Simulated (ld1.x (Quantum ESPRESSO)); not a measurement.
# PBEsol ultrasoft dataset for oxygen, non-relativistic all-electron reference.

* Element: oxygen
* Generator: ld1.x (Quantum ESPRESSO) 7.5
* Type: ultrasoft
* Functional: PBEsol
* Relativity: non-relativistic
* Frozen core: [He]
* Valence charge: 6
* Reference configuration: 2s2 2p4
* Partial waves: 2s (bound): rcut 0.95, rcutus 1.05 bohr; 2s channel at -0.9 Ry: rcut 0.95, rcutus 1.05 bohr; 2p (bound): rcut 2.30, rcutus 2.45 bohr; 2p channel at 3.15 Ry: rcut 2.30, rcutus 2.45 bohr
* Local potential: all-electron potential smoothed inside 1.20 bohr (lloc = -2)
* Core correction: none
* Augmentation charge: PSQ, inside the norm-conserving radii

Calculated quality:

```json
{"Cutoffs needed": "21 Ry and 40 Ry (the cutoffs (Ry, on a coarse ladder) from which the occupation-weighted sum of valence levels, in a spherical-Bessel basis at the reference potential, stays within 10 and 1 mRy of its value at 400 Ry)", "Ghost test": "no extra level below or beside the all-electron valence levels (s, p, d, f tested) (spherical-Bessel basis up to 400 Ry, 20 bohr box)", "Largest excitation error": "+3640 meV (all-electron minus pseudo) for 2s2 2p1, out of 7 test configurations", "Lowest eigenvalue of the overlap operator": "0.58 (s channel)", "Density cutoff estimated by the generator": "202 Ry"}
```

Generation and tests took about 0.94 s on one core of a shared server CPU.
